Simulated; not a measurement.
Results of a calculation; reference values are marked as such.
No9+, configuration [Rn] 5f7.

Code: a radial shooting solver on a logarithmic mesh with Libxc functionals. Model: scalar-relativistic Kohn-Sham, BLYP, spin-polarised, spherical densities, finite nucleus; open shells are filled with parallel spins first (spin-orbit coupling, left out, can overturn this in heavy ions); Fermi nuclear charge, rms radius 5.9 fm (estimated from 0.836 A^(1/3) + 0.57 fm).

Energy parts (eV):
total: -993787.54
kinetic: 1228335.46
electron-nucleus: -2555896.86
Hartree: 349186.16
exchange-correlation: -15412.30

Orbitals (lengths in bohr, moments of r in powers of bohr; <r^-3> diverges for s and p1/2; r(90%) holds 90 % of the orbital's charge):
[
 {"orbital": "1s down", "occ.": "1", "eigenvalue (eV)": "-150113.1", "r(90%)": "0.0218", "<r^2>": "0.0001927", "<1/r>": "149.8", "<r^-3>": "-"},
 {"orbital": "1s up", "occ.": "1", "eigenvalue (eV)": "-150113.1", "r(90%)": "0.0218", "<r^2>": "0.0001927", "<1/r>": "149.8", "<r^-3>": "-"},
 {"orbital": "2s up", "occ.": "1", "eigenvalue (eV)": "-29381.35", "r(90%)": "0.0765", "<r^2>": "0.002838", "<1/r>": "35.39", "<r^-3>": "-"},
 {"orbital": "2s down", "occ.": "1", "eigenvalue (eV)": "-29381.30", "r(90%)": "0.0765", "<r^2>": "0.002838", "<1/r>": "35.39", "<r^-3>": "-"},
 {"orbital": "2p up", "occ.": "3", "eigenvalue (eV)": "-23424.94", "r(90%)": "0.0770", "<r^2>": "0.002706", "<1/r>": "27.63", "<r^-3>": "74720"},
 {"orbital": "2p down", "occ.": "3", "eigenvalue (eV)": "-23424.88", "r(90%)": "0.0770", "<r^2>": "0.002706", "<1/r>": "27.63", "<r^-3>": "74720"},
 {"orbital": "3s up", "occ.": "1", "eigenvalue (eV)": "-7777.098", "r(90%)": "0.186", "<r^2>": "0.01824", "<1/r>": "12.88", "<r^-3>": "-"},
 {"orbital": "3s down", "occ.": "1", "eigenvalue (eV)": "-7775.643", "r(90%)": "0.186", "<r^2>": "0.01824", "<1/r>": "12.89", "<r^-3>": "-"},
 {"orbital": "3p up", "occ.": "3", "eigenvalue (eV)": "-6161.301", "r(90%)": "0.199", "<r^2>": "0.02052", "<1/r>": "10.75", "<r^-3>": "18890"},
 {"orbital": "3p down", "occ.": "3", "eigenvalue (eV)": "-6159.737", "r(90%)": "0.199", "<r^2>": "0.02051", "<1/r>": "10.75", "<r^-3>": "18890"},
 {"orbital": "3d up", "occ.": "5", "eigenvalue (eV)": "-4977.427", "r(90%)": "0.188", "<r^2>": "0.01727", "<1/r>": "9.832", "<r^-3>": "1885"},
 {"orbital": "3d down", "occ.": "5", "eigenvalue (eV)": "-4976.178", "r(90%)": "0.188", "<r^2>": "0.01727", "<1/r>": "9.833", "<r^-3>": "1886"},
 {"orbital": "4s up", "occ.": "1", "eigenvalue (eV)": "-2213.801", "r(90%)": "0.386", "<r^2>": "0.08237", "<1/r>": "5.654", "<r^-3>": "-"},
 {"orbital": "4s down", "occ.": "1", "eigenvalue (eV)": "-2212.884", "r(90%)": "0.386", "<r^2>": "0.08238", "<1/r>": "5.652", "<r^-3>": "-"},
 {"orbital": "4p up", "occ.": "3", "eigenvalue (eV)": "-1688.028", "r(90%)": "0.426", "<r^2>": "0.09933", "<1/r>": "4.816", "<r^-3>": "5248"},
 {"orbital": "4p down", "occ.": "3", "eigenvalue (eV)": "-1687.267", "r(90%)": "0.426", "<r^2>": "0.09931", "<1/r>": "4.816", "<r^-3>": "5246"},
 {"orbital": "4d up", "occ.": "5", "eigenvalue (eV)": "-1236.915", "r(90%)": "0.450", "<r^2>": "0.1072", "<1/r>": "4.340", "<r^-3>": "487.0"},
 {"orbital": "4d down", "occ.": "5", "eigenvalue (eV)": "-1236.050", "r(90%)": "0.450", "<r^2>": "0.1071", "<1/r>": "4.340", "<r^-3>": "486.9"},
 {"orbital": "4f up", "occ.": "7", "eigenvalue (eV)": "-787.2457", "r(90%)": "0.450", "<r^2>": "0.1003", "<1/r>": "4.001", "<r^-3>": "113.0"},
 {"orbital": "4f down", "occ.": "7", "eigenvalue (eV)": "-785.8616", "r(90%)": "0.450", "<r^2>": "0.1002", "<1/r>": "4.001", "<r^-3>": "113.0"},
 {"orbital": "5s up", "occ.": "1", "eigenvalue (eV)": "-638.3728", "r(90%)": "0.764", "<r^2>": "0.3302", "<1/r>": "2.637", "<r^-3>": "-"},
 {"orbital": "5s down", "occ.": "1", "eigenvalue (eV)": "-634.1134", "r(90%)": "0.763", "<r^2>": "0.3286", "<1/r>": "2.647", "<r^-3>": "-"},
 {"orbital": "5p up", "occ.": "3", "eigenvalue (eV)": "-467.3751", "r(90%)": "0.871", "<r^2>": "0.4249", "<1/r>": "2.238", "<r^-3>": "1402"},
 {"orbital": "5p down", "occ.": "3", "eigenvalue (eV)": "-462.1127", "r(90%)": "0.870", "<r^2>": "0.4232", "<1/r>": "2.246", "<r^-3>": "1414"},
 {"orbital": "5d up", "occ.": "5", "eigenvalue (eV)": "-308.8050", "r(90%)": "1.01", "<r^2>": "0.5518", "<1/r>": "1.910", "<r^-3>": "113.3"},
 {"orbital": "5d down", "occ.": "5", "eigenvalue (eV)": "-303.0378", "r(90%)": "1.01", "<r^2>": "0.5513", "<1/r>": "1.914", "<r^-3>": "114.0"},
 {"orbital": "6s up", "occ.": "1", "eigenvalue (eV)": "-206.7334", "r(90%)": "1.53", "<r^2>": "1.337", "<1/r>": "1.230", "<r^-3>": "-"},
 {"orbital": "6s down", "occ.": "1", "eigenvalue (eV)": "-202.6074", "r(90%)": "1.55", "<r^2>": "1.360", "<1/r>": "1.216", "<r^-3>": "-"},
 {"orbital": "5f up", "occ.": "7", "eigenvalue (eV)": "-159.1161", "r(90%)": "1.29", "<r^2>": "0.8556", "<1/r>": "1.498", "<r^-3>": "18.14"},
 {"orbital": "6p up", "occ.": "3", "eigenvalue (eV)": "-156.9323", "r(90%)": "1.81", "<r^2>": "1.850", "<1/r>": "1.020", "<r^-3>": "324.4"},
 {"orbital": "6p down", "occ.": "3", "eigenvalue (eV)": "-154.0487", "r(90%)": "1.83", "<r^2>": "1.890", "<1/r>": "1.005", "<r^-3>": "312.0"},
 {"orbital": "5f down", "occ.": "0", "eigenvalue (eV)": "-153.5729", "r(90%)": "1.31", "<r^2>": "0.8730", "<1/r>": "1.489", "<r^-3>": "17.97"},
 {"orbital": "6d up", "occ.": "0", "eigenvalue (eV)": "-110.0104", "r(90%)": "2.24", "<r^2>": "2.804", "<1/r>": "0.8148", "<r^-3>": "22.38"},
 {"orbital": "6d down", "occ.": "0", "eigenvalue (eV)": "-108.3309", "r(90%)": "2.27", "<r^2>": "2.876", "<1/r>": "0.8013", "<r^-3>": "21.43"},
 {"orbital": "7s up", "occ.": "0", "eigenvalue (eV)": "-96.3239", "r(90%)": "2.87", "<r^2>": "4.790", "<1/r>": "0.6304", "<r^-3>": "-"},
 {"orbital": "7s down", "occ.": "0", "eigenvalue (eV)": "-95.3765", "r(90%)": "2.89", "<r^2>": "4.868", "<1/r>": "0.6254", "<r^-3>": "-"}
]

The highest occupied level is 6p down at -154.05 eV. Spin moment in Bohr magnetons: 7. The density falls to 0.001 e/bohr^3 at r = 2.66 bohr. For comparison, the ionisation energy in NIST's Atomic Spectra Database is 170 eV (theoretical). In exact Kohn-Sham theory the highest level is minus the ionisation energy, but local and semilocal functionals leave it too shallow, through self-interaction and a potential that decays too fast; potentials with the right tail come closer.

The calculation behind this took 0.44 s (wall time) on one thread (processor not recorded).
